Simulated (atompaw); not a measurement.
## PBE PAW (atompaw) dataset for carbon, scalar-relativistic all-electron reference.

C, PAW, made with atompaw 4.2.0.5 (PBE, scalar-relativistic). Core [He], reference 2s2 2p2. Waves: 2s (bound): rc 2.95 bohr; 2s channel at 0.6 Ry: rc 1.20 bohr; 2p (bound): rc 2.95 bohr; 2p channel at 0.05 Ry: rc 2.95 bohr. Local part: bessel scheme, radius 2.40 bohr. Core correction: smooth core density matched at 2.95 bohr. Augmentation charge: sinc compensation charge, radius 2.25 bohr; PAW radius 2.95 bohr; waves and projectors: custom polynom vanderbiltortho.

All-electron outer shells of the reference configuration (PBE, scalar-relativistic, ld1.x):

| shell | level (eV) | outermost node (bohr) | outermost maximum (bohr) |
| --- | --- | --- | --- |
| 1s | -273.38 | – | 0.17 |
| 2s | -13.75 | 0.38 | 1.22 |
| 2p | -5.29 | – | 1.20 |

Q: Does the generator finish with these settings?

A: Yes, a potential is produced.

Q: Estimate the cutoffs (Ry, on a coarse ladder) from which the occupation-weighted sum of valence levels, in a spherical-Bessel basis at the reference potential, stays within 10 and 1 mRy of its value at 400 Ry.

A: 8 Ry and 10 Ry.

Q: What does a ghost test show?

A: No extra level below or beside the all-electron valence levels (s, p, d, f tested).

Q: Is the overlap operator S = 1 + Σ q|β⟩⟨β| positive definite (Bessel basis up to 400 Ry)?

A: Yes: its lowest eigenvalue is 0.24 (s channel).

Timing: the atompaw run behind this needed 3.3 s on one thread (processor not recorded).
